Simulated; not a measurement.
The numbers below are computed, except where a source is named.
Md III, configuration [Rn] 5f11 7p2 (not the ground configuration). Level of theory: Dirac Kohn-Sham, PBE, spin-unpolarised, spherical densities, finite nucleus; open shells fill j = l - 1/2 first; Fermi nuclear charge, rms radius 5.89 fm (estimated from 0.836 A^(1/3) + 0.57 fm) (a radial shooting solver on a logarithmic mesh with Libxc functionals).

Spin-orbit splittings of the eigenvalues, e(l+1/2) - e(l-1/2), with zeta = 2 splitting/(2l+1) and mean radii in bohr:

shell  occ.  splitting (eV)  zeta (eV)  <r> j=l-1/2  <r> j=l+1/2
2p        6            6158       4105      0.03877      0.05031
3p        6            1453      968.8       0.1188       0.1394
3d       10           277.0      110.8       0.1196       0.1255
4p        6           396.3      264.2       0.2712       0.3103
4d       10           69.94      27.98       0.3037       0.3148
4f       14           19.55      5.585       0.2970       0.3023
5p        6           103.7      69.11       0.5722       0.6536
5d       10           15.36      6.145       0.7115       0.7388
5f       11           2.373     0.6780       0.9931        1.021
6p        6           17.54      11.69        1.325        1.565
7p        2           2.385      1.590        3.401        3.886

Run time: the run behind this took 0.2 s (wall time) on one thread (processor not recorded).
